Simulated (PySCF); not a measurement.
Someone meant to run CCSD/STO-3G run with PySCF on boroxine (H$_{3}$B$_{3}$O$_{3}$), singlet, geometry from GFN2-xTB.

PySCF was given this input:
```python
from pyscf import gto, scf, cc

mol = gto.Mole()
mol.atom = '''
B 
O  1 1.360152
B  2 1.360152 1 120.129439
O  3 1.360152 2 119.870561 1 0.000000
B  4 1.360152 3 120.129439 2 0.000000
O  1 1.360152 2 119.870561 3 -0.000000
H  1 1.169881 2 120.064719 3 180.000000
H  3 1.169881 4 120.064720 5 -180.000000
H  5 1.169881 4 120.064720 3 -180.000000
'''
mol.basis = 'sto-3g'
mol.verbose = 4
mol.spin = 1
mol.build()

mf = scf.RHF(mol)
mf.kernel()

mycc = cc.CCSD(mf)
mycc.kernel()
print('E(CCSD) = %.10f' % mycc.e_tot)
mf.analyze()
```

It wrote (shortened):

```
Traceback (most recent call last):
  File "input.py", line 18, in <module>
  File "site-packages/pyscf/gto/mole.py", line 2604, in build
  File "site-packages/pyscf/gto/mole.py", line 2392, in nelec
RuntimeError: Electron number 42 and spin 1 are not consistent
Note mol.spin = 2S = Nalpha - Nbeta, not 2S+1
```

Problem. Why isn't this the intended calculation, and what should change?

Solution. spin was given the multiplicity 2S+1, but PySCF reads 2S. The program stops before any SCF cycle: `RuntimeError: Electron number 42 and spin 1 are not consistent`. Mend: spin=0.
```diff
 mol.basis = 'sto-3g'
-mol.spin = 1
 mol.build()
```
The mended run converges to -297.04371 Eh.
